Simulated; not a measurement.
Fl, 114 electrons, occupied as [Rn] 5f14 6d10 7s2 7p2 (a chosen configuration; the ground configuration is not known).

Calculated with a radial shooting solver on a logarithmic mesh with Libxc functionals: scalar-relativistic Kohn-Sham, exchange-only LDA, spin-polarised, spherical densities, point nucleus; open shells are filled with parallel spins first (spin-orbit coupling, left out, can overturn this in heavy ions).

Energy parts (eV):
| part | energy |
|---|---|
| total | -1344213.46 |
| kinetic | 1854372.13 |
| electron-nucleus | -3653996.19 |
| Hartree | 473725.20 |
| exchange | -18314.60 |

Orbitals (lengths in bohr, moments of r in powers of bohr; <r^-3> diverges for s and p1/2; r(90%) holds 90 % of the orbital's charge):
| orbital | occ. | eigenvalue (eV) | r(90%) | <r> | <r^-3> |
|---|---|---|---|---|---|
| 1s up | 1 | -203757.0 | 0.0180 | 0.009361 | - |
| 1s down | 1 | -203757.0 | 0.0180 | 0.009361 | - |
| 2s up | 1 | -41891.42 | 0.0627 | 0.03945 | - |
| 2s down | 1 | -41891.41 | 0.0627 | 0.03945 | - |
| 2p up | 3 | -30713.14 | 0.0669 | 0.04061 | 127100 |
| 2p down | 3 | -30713.13 | 0.0669 | 0.04061 | 127100 |
| 3s up | 1 | -11266.70 | 0.153 | 0.1035 | - |
| 3s down | 1 | -11266.70 | 0.153 | 0.1035 | - |
| 3p up | 3 | -8301.237 | 0.172 | 0.1146 | 33740 |
| 3p down | 3 | -8301.232 | 0.172 | 0.1146 | 33740 |
| 3d up | 5 | -6635.322 | 0.164 | 0.1060 | 2865 |
| 3d down | 5 | -6635.319 | 0.164 | 0.1060 | 2865 |
| 4s up | 1 | -3246.988 | 0.316 | 0.2210 | - |
| 4s down | 1 | -3246.983 | 0.316 | 0.2210 | - |
| 4p up | 3 | -2291.774 | 0.362 | 0.2513 | 9871 |
| 4p down | 3 | -2291.769 | 0.362 | 0.2513 | 9871 |
| 4d up | 5 | -1658.979 | 0.382 | 0.2597 | 792.1 |
| 4d down | 5 | -1658.973 | 0.382 | 0.2597 | 792.1 |
| 4f up | 7 | -1079.942 | 0.373 | 0.2459 | 186.0 |
| 4f down | 7 | -1079.937 | 0.373 | 0.2459 | 186.0 |
| 5s up | 1 | -859.3556 | 0.611 | 0.4344 | - |
| 5s down | 1 | -859.3467 | 0.611 | 0.4344 | - |
| 5p up | 3 | -540.0089 | 0.719 | 0.5084 | 2873 |
| 5p down | 3 | -539.9991 | 0.719 | 0.5084 | 2873 |
| 5d up | 5 | -307.8215 | 0.823 | 0.5723 | 204.6 |
| 5d down | 5 | -307.8082 | 0.823 | 0.5723 | 204.6 |
| 5f up | 7 | -96.6943 | 1.01 | 0.6733 | 35.83 |
| 5f down | 7 | -96.6776 | 1.01 | 0.6732 | 35.84 |
| 6s up | 1 | -163.8318 | 1.23 | 0.8770 | - |
| 6s down | 1 | -163.8103 | 1.23 | 0.8771 | - |
| 6p up | 3 | -76.2084 | 1.57 | 1.106 | 602.7 |
| 6p down | 3 | -76.1851 | 1.57 | 1.105 | 603.0 |
| 6d up | 5 | -16.0142 | 2.34 | 1.561 | 25.89 |
| 6d down | 5 | -15.7510 | 2.29 | 1.541 | 26.45 |
| 7s up | 1 | -15.1960 | 3.17 | 2.177 | - |
| 7s down | 1 | -14.3530 | 3.08 | 2.129 | - |
| 7p up | 2 | -3.1475 | 5.60 | 3.669 | 37.35 |
| 7p down | 0 | -1.3729 | 5.74 | 3.670 | 41.71 |

The highest occupied level is 7p up at -3.148 eV. Summed over all electrons, <r^2> = 95.10 bohr^2, which gives a Langevin (diamagnetic) susceptibility term of -75.3 x 10^-6 cm^3/mol. Spin moment in Bohr magnetons: 2.

The run behind this took 0.41 s of wall time on one thread (processor not recorded).
